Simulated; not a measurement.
Reactions of `CB(C)C=O`.

Program: an electronic-structure code. Geometries: PBE0-D4/def2-TZVP. ΔE: electronic, gas phase. CCSD(T)/CBS adds triple-zeta CCSD(T) − MP2 to the extrapolated MP2 energy (def2 sets, frozen cores). This one scheme is used for every species. DFT in def2-TZVPP. Scalar relativity is left out up to krypton. One conformer a species, not always the lowest.

| reaction | CCSD(T)/CBS(def2) (kcal/mol) |
| --- | --- |
| `CB(C)C=O` + CH₃SH → `CSB(C)C` + `C=O` | ? |
| `CB(C)C=O` + `C=C=N` → `C=C=NB(C)C` + `C=O` | -27.6 |
| `CB(C)C=O` + `O[SiH2]O[SiH](O)O` → `CO[SiH2]O[SiH](O)O` + `CBC=O` | ? |
| `CB(C)C=O` + `O[Si]1(Cl)CO1` → `CO[Si]1(Cl)CO1` + `CBC=O` | 26.3 |
| `CB(C)C=O` + `S[Si]S` → `CS[Si]S` + `CBC=O` | 14.9 |
| `CB(C)C=O` + `C#C` → `C#CB(C)C` + `C=O` | -13.2 |
| `CB(C)C=O` + `C=CS` → `C=CSC=O` + `CBC` | -4.1 |
| `CB(C)C=O` + `C[N](C)[ZnH]` → `C[B](C)[ZnH]` + `CN(C)C=O` | -5.0 |
| `CB(C)C=O` + `CB(N)S` → `CSB(C)N` + `CBC=O` | ? |
| `CB(C)C=O` + HCl → `CB(C)Cl` + `C=O` | -24.5 |

(1) Fill in the missing values. (Best estimate.)

Largest T1 diagnostic: 0.016, for `C=CSC=O`.

Answers

(1) The program gave: `CB(C)C=O` + CH₃SH → `CSB(C)C` + `C=O`: -23.1 kcal/mol; `CB(C)C=O` + `O[SiH2]O[SiH](O)O` → `CO[SiH2]O[SiH](O)O` + `CBC=O`: +26.1 kcal/mol; `CB(C)C=O` + `CB(N)S` → `CSB(C)N` + `CBC=O`: +15.6 kcal/mol.

Wall-clock times of runs on species here (2 to 15 atoms): PBE0-D4/def2-TZVPP single point (25 runs), 0.2 to 16 s each on 2 to 4 threads, plus one NVIDIA H100 GPU for 2 of the runs; PBE0-D4/def2-TZVP vibrational analysis (19 runs), 1.5 s to 5.2 min each on 2 to 4 threads. They ran on various AMD EPYC, Arm Neoverse and Intel Xeon processors (where recorded). Some hosts and some GPUs were shared, and the program was a development build.
